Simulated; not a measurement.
The same ligand exchange along the group O, Se, Te.

Gas-phase electronic energies from the program, PBE0-D4/def2-TZVP geometries. CCSD(T)/CBS adds triple-zeta CCSD(T) − MP2 to the extrapolated MP2 energy (def2 sets, frozen cores). This one scheme is used for every species. Functionals use def2-TZVPP. Elements past krypton have def2 core potentials. For In, Se, Te outer-core shells are correlated without core-valence functions, which leaves a few kJ/mol of doubt a bond. Scalar relativity is left out up to krypton. Each species was taken in one conformer, which may not be the lowest.

```tsv
reaction	PBE0-D4 (eV)	ωB97X-V (eV)	ωB97M-V (eV)	CCSD(T)/def2-SVP (eV)	CCSD(T)/CBS(def2) (eV)
`[CH3][In]([OH])[F]` + HCl → `[CH3][In]([F])[Cl]` + H₂O	-1.03	-0.97	-0.99	-0.96	-0.96
`[CH3][In]([F])[SeH]` + HCl → `[CH3][In]([F])[Cl]` + H₂Se	-0.03	-0.10	-0.07	-0.10	-0.02
`[CH3][In]([F])[TeH]` + HCl → `[CH3][In]([F])[Cl]` + H₂Te	0.12	0.02	0.05	0.08	0.15
```

Largest T1 diagnostic: 0.016, for `[CH3][In]([OH])[F]`.

Wall times of runs on species here (2 to 8 atoms): PBE0-D4/def2-TZVPP single point (8 runs), 0.2 to 3.3 s each; PBE0-D4/def2-TZVP vibrational analysis (8 runs), 0.8 s to 2.3 min each. They ran on 2 to 4 threads of AMD EPYC 7R13 (where recorded). Some hosts were shared, and the program was a development build.
